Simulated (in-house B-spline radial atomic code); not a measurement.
The hassium ion Hs³⁵⁺: [Kr] 4d10 4f14 5s1 5p6 5d6 (with a hole in an inner shell)

Method: Dirac-Hartree-Fock, average of configuration, Fermi nucleus of rms radius 5.96664 fm. Calculated with a B-spline radial code for spherical atoms.

Screening seen three ways: the hydrogenic charge with the same mean radius, Z_r = [3n² - l(l+1)]/(2<r>), the one with the same energy, Z_e = n√(-2ε), and Slater's rules. Values are occupation-weighted means over j. An effective charge above Z reflects the relativistic contraction of the inner shells.

```tsv
shell	electrons	ε (eV)	<r> (bohr)	Z_r	Z_e	Slater
1s	2	-175610	0.01052	142.61	113.61	107.70
2s	2	-36177	0.04318	138.96	103.13	103.85
2p	6	-29243	0.04235	118.07	92.72	103.85
3s	2	-10508	0.1137	118.71	83.37	96.75
3p	6	-8595	0.1205	103.72	75.40	96.75
3d	10	-6910.3	0.1132	92.78	67.61	86.85
4s	2	-3755.1	0.2435	98.56	66.45	80.25
4p	6	-3112.6	0.2653	86.68	60.50	80.25
4d	10	-2483.1	0.2766	75.91	54.04	68.85
4f	14	-1952.2	0.2625	68.57	47.91	57.45
5s	1	-1687.8	0.4687	80.00	55.69	50.70
5p	6	-1441.7	0.5159	70.74	51.47	50.70
5d	6	-1197.3	0.5608	61.52	46.90	39.25
```

The least bound orbital is 5d5/2 at -1184 eV, and it is also the most diffuse (<r> = 0.5674 bohr). The part-filled 5s shell lies below the filled 5p shell in orbital energy.

Spin-orbit splittings of the orbital energies (j = l + 1/2 above j = l - 1/2 when positive): 2p 8839 eV, 3p 2140 eV, 3d 380.2 eV, 4p 615.5 eV, 4d 104.7 eV, 4f 30.33 eV, 5p 195.2 eV, 5d 32.15 eV.

For the 1s electron the small component carries 18.8 % of the norm, the zero-frequency Breit interaction raises the level by 914.4 eV, self-energy by 702.7 eV, and vacuum polarisation lowers it by 229.6 eV.

The density falls to 0.001 bohr⁻³ at 1.332 bohr; Σ<r²> = 7.0639 bohr² gives, by the non-relativistic formula and without the paramagnetism of open shells, a Langevin diamagnetic susceptibility of -5.595×10⁻⁶ cm³/mol.

The calculation behind this took 1.6 s of wall time on one thread (processor not recorded).
